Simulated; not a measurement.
A geometry optimisation was started from the structure below. [ZnI2]+, multiplicity 4.

```xyz
3

Zn    -0.0329     0.0286     0.0102
I     -0.1876     1.8692    -1.5420
I      0.2205    -1.8978     1.5318
```
Charge +1, spin multiplicity 4.

Problem. Describe the outcome of relaxing it with B3LYP (VWN5)/def2-TZVP with def2 ECPs, unrestricted as run.

Solution. After 14 energy evaluations the energy has fallen by 142.3 kJ/mol and the intended bonds are there, in a shape that is bent, 123°. The end point (C2v): very flat minimum (lowest mode 12 cm⁻¹; its symmetry is not resolved).

Final geometry:
Bonds (Å): Zn1–I2 2.984, Zn1–I3 2.984; angles (°): I2–Zn1–I3 123.1.

At this level the state lies 237.5 kJ/mol above the end found at multiplicity 2. At the end point <S²> = 3.76. Spin–orbit coupling is left out, which matters for heavy atoms. Bonds are judged by distance (1.2 times the sum of covalent radii, 1.32 for bridging hydrogen, 1.5 where pieces are held stiffly; atoms across a flat four-ring of two O, N, S or halogen bridges, and doubly bridged s-block atoms, are not joined).

The first relaxation and Hessian took around 30 core-minutes (rough).
